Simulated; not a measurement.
Isolated molecules relaxed with PBE0-D4/def2-TZVP; ΔE leaves out vibrations. CBS: MP2 limit from def2 TZ/QZ plus the TZ coupled-cluster correction, frozen cores. This one scheme is used for every species. Functionals use def2-TZVPP. For Ge outer-core shells are correlated without core-valence functions, which leaves a few kJ/mol of doubt a bond. Scalar relativity is left out up to krypton. One conformer a species, not always the lowest.

Reaction (substitution at a C–O bond): `CO[Si]C` + `[OH][Ge][SH]` → `C[O][Ge][SH]` + `C[Si]O`

`CO[Si]C`:

```xyz
10

C    -1.309   -0.267    0.806
O    -1.269   -0.382   -0.596
Si   -0.087   -0.176   -1.722
C     1.428    0.310   -0.669
H    -1.603   -1.227    1.237
H    -0.343    0.028    1.227
H    -2.058    0.479    1.084
H     1.694   -0.472    0.052
H     1.254    1.232   -0.102
H     2.292    0.475   -1.318
```

`[OH][Ge][SH]`:

Cartesian coordinates in Å:
```
O 1.401 -0.339 -0.949
Ge -0.319 0.110 -1.071
S -0.781 0.174 1.140
H 1.766 -0.456 -0.067
H -2.067 0.511 0.947
```

`C[O][Ge][SH]`:

Cartesian coordinates in Å:
```
C 0.750 -0.630 0.285
O 0.329 -0.584 -1.053
Ge -0.928 0.388 -1.854
S -1.778 1.630 -0.157
H 1.136 0.338 0.623
H -0.061 -0.938 0.955
H 1.555 -1.364 0.366
H -1.003 1.160 0.834
```

`C[Si]O`:

Cartesian coordinates in Å:
```
C 0.572 0.298 0.539
Si 0.006 0.612 -1.254
O -1.208 -0.507 -1.385
H -0.261 0.452 1.236
H 1.391 0.955 0.840
H 0.910 -0.740 0.656
H -1.411 -1.069 -0.631
```

| level | ΔE (kcal/mol) |
| --- | --- |
| r2SCAN0-D4 | 1.6 |
| CAM-B3LYP-D4 | 1.5 |

(1) What does CCSD(T)/CBS give? (An estimate is asked.)

Largest T1 diagnostic among the species: 0.015.

Results:

(1) The program gave: +1.2 kcal/mol. The listed levels differ from it by 0.4, 0.3 kcal/mol.

At CCSD(T), def2-SVP lies −0.8 kcal/mol from the extrapolated value and def2-TZVPP −0.0 kcal/mol. Leaving LDA and LC-ωPBE aside and taking each functional with its dispersion term where it has one, the values, not all of them listed here, spread over 0.8 kcal/mol, from BLYP-D4 to r2SCAN0-D4. In def2-TZVPP, CCSD(T) changes the Hartree–Fock value by −1.1 kcal/mol (the triples alone add −0.2 kcal/mol) and MP2 changes it by −1.1 kcal/mol.

CCSD(T)/CBS has its own doubt, a few kJ/mol and more with outer-core shells, so smaller differences from it don't rank the levels.

Wall-clock times of runs on species here (5 to 10 atoms): BLYP-D4/def2-TZVPP single point (4 runs), 1.6 to 2.4 s each; PBE0-D4/def2-TZVPP single point (4 runs), 2.1 to 3.5 s each; CCSD(T)/def2-SVP single point (4 runs), 1.8 to 4.1 s each; B3LYP-D4/def2-TZVPP single point (4 runs), 2.7 to 4.8 s each; PBE0-D4/def2-TZVP relaxation (4 runs), 20 to 61 s each; PBE0-D4/def2-TZVP vibrational analysis (4 runs), 52 s to 2.7 min each. They ran on 2 to 4 threads of Arm Neoverse V1 (where recorded). Some hosts were shared, so the times are rough. The program was a development build.
